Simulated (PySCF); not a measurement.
Removing the step error of a finite difference

System: CH$_{3}$NO$_{3}$Si (SMILES O=C=N[SiH](O)O), singlet, at a GFN2-xTB geometry, atoms displaced at random by about 0.03 Å a coordinate. Level: TPSS/6-31G, gradient (PySCF). Sums are taken with unrounded values, so a last digit can differ.

Central differences of the energy along z of atom 1 gave a gradient component of -0.080297 Eh/bohr at step 0.05 and -0.077432 Eh/bohr at step 0.2 (atomic units).

**Question.** Extrapolate to zero step.

**Answer.** The leading error of a symmetric difference goes as h², so A(h) = A0 + c h². Then c = (-0.077432 - (-0.080297))/(0.2² - 0.05²) = 0.0764 (atomic units) and A0 = -0.080297 - c × 0.05² = -0.080488 Eh/bohr. The analytic value from the same program and level (with grid response) is -0.080487 Eh/bohr: the smaller step missed it by 0.000191, the extrapolation by 0.000000.
